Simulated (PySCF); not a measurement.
C$_{3}$H$_{9}$Sb, triplet, at the geometry of the source list (a higher spin typed on purpose: for a closed-shell molecule this is an excited state) (all electrons, no relativity); HF/3-21G in PySCF.

A correct input:

PySCF was given this input:
```python
from pyscf import gto, scf

mol = gto.M(
    atom='''
Sb   -0.002000    0.017700    1.228800
C     0.187300   -1.816400    0.081300
H     0.843700   -2.515800    0.592000
H     0.598800   -1.587800   -0.898600
H    -0.792300   -2.272500   -0.034400
C     1.469000    1.082400    0.042200
H     2.465600    0.718000    0.265000
H     1.427800    2.142100    0.266000
H     1.259000    0.931800   -1.010900
C    -1.654000    0.735000    0.019800
H    -2.560700    0.202200    0.285000
H    -1.432600    0.569600   -1.028900
H    -1.809500    1.793700    0.192700
''',
    basis='3-21g',
    charge=0,
    spin=2,
    verbose=4,
)

mf = scf.UHF(mol)
mf.kernel()
```

It converges to -6403.69242 Eh.

Edit:
```diff
     atom='''
-Sb   -0.002000    0.017700    1.228800
-C     0.187300   -1.816400    0.081300
-H     0.843700   -2.515800    0.592000
-H     0.598800   -1.587800   -0.898600
-H    -0.792300   -2.272500   -0.034400
-C     1.469000    1.082400    0.042200
-H     2.465600    0.718000    0.265000
-H     1.427800    2.142100    0.266000
-H     1.259000    0.931800   -1.010900
-C    -1.654000    0.735000    0.019800
-H    -2.560700    0.202200    0.285000
-H    -1.432600    0.569600   -1.028900
-H    -1.809500    1.793700    0.192700
+Sb   -0.00200000    0.01770000    1.22880000
+C     0.18730000   -1.81640000    0.08130000
+H     0.84370000   -2.51580000    0.59200000
+H     0.59880000   -1.58780000   -0.89860000
+H    -0.79230000   -2.27250000   -0.03440000
+C     1.46900000    1.08240000    0.04220000
+H     2.46560000    0.71800000    0.26500000
+H     1.42780000    2.14210000    0.26600000
+H     1.25900000    0.93180000   -1.01090000
+C    -1.65400000    0.73500000    0.01980000
+H    -2.56070000    0.20220000    0.28500000
+H    -1.43260000    0.56960000   -1.02890000
+H    -1,80950000    1.79370000    0.19270000
 ''',
```

Problem. Predict the outcome of the edited job.

Solution. A coordinate of atom 13 has a decimal comma. The run ends without an error, but with the wrong result: -6403.71877 Eh against -6403.69242 Eh for the correct input (-16.53 kcal/mol). Signs: nuclear repulsion 364.05 Eh in place of 379.94 Eh; <S^2> 2.02 in place of 2.01.

Edit:
```diff
-mf = scf.UHF(mol)
+mf = scf.RHF(mol)
 mf.kernel()
```

Problem. What does the program do after this edit?

Solution. A restricted method was typed for an open shell. The run ends without an error, but with the result of another method (restricted open-shell): -6403.68904 Eh against -6403.69242 Eh for the correct input (2.12 kcal/mol). Signs: <S^2> 2.00 in place of 2.01.

Edit:
```diff
     charge=0,
-    spin=2,
+    spin=3,
 )
```

Problem. Predict the outcome of the edited job.

Solution. spin was given the multiplicity 2S+1, but PySCF reads 2S. The program stops before any SCF cycle: `RuntimeError: Electron number 78 and spin 3 are not consistent`.

Edit:
```diff
 mf = scf.UHF(mol)
-mf.kernel()
+mf.kernel
+print('E =', mf.e_tot)
```

Problem. Predict the outcome of the edited job.

Solution. mf.kernel was named but not called. No SCF is run; the script ends without an error and prints an energy of 0.
